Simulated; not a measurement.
NO, doublet (typed; the unrestricted solution is spin-contaminated), at a GFN2-xTB geometry, with bond 1-2 at 2.2 times its length.

The input:
Input:
```yaml
crystal:
  periodic: [false, false, false]
  atoms:
    - {symbol: N, position_ang: [0.00000000, 0.00000000, -2.00277145]}
    - {symbol: O, position_ang: [0.00000000, 0.00000000, 0.53920770]}
basis:
  gaussian:
    orbitals: cc-pVDZ
hamiltonian:
  xc: pbe0
magnetization: {spin_polarized: true, initial_magnetization: 1}
scf: {lower_state_search: off}
```

**Question.** What does this run give for the total energy, number of basis functions?

**Answer.** 
```
Quantity                           Result
-------------------------  --------------
total energy               -129.486379 Ha
number of basis functions              28
```
